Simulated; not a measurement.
Task: Coulomb parameter of the 3d shell of the copper ion Cu2+ in the model configuration [Ar] 3d7.5 4p1.5, as a second difference U = [E(n + 0.5) + E(n - 0.5) - 2 E(n)] / (0.5)^2 with all orbitals relaxed. "Bare": the charge of the atom changes with n. "Screened": the 4p shell takes up the change at fixed total charge, which measures U(3d,3d) + U(4p,4p) - 2 U(3d,4p). Calculated with a radial shooting solver on a logarithmic mesh with Libxc functionals: Dirac Kohn-Sham, BLYP, spin-unpolarised, spherical densities, finite nucleus; open shells are shared between the two j in proportion to 2j + 1; Fermi nuclear charge, rms radius 3.8823 fm. Estimate both.

Result: U(bare) = 19.588 eV, U(screened by 4p) = 6.801 eV.

Timing: 5 timed runs behind this took 0.1 to 0.12 s of wall time each (median 0.1 s), on one thread (processor not recorded).
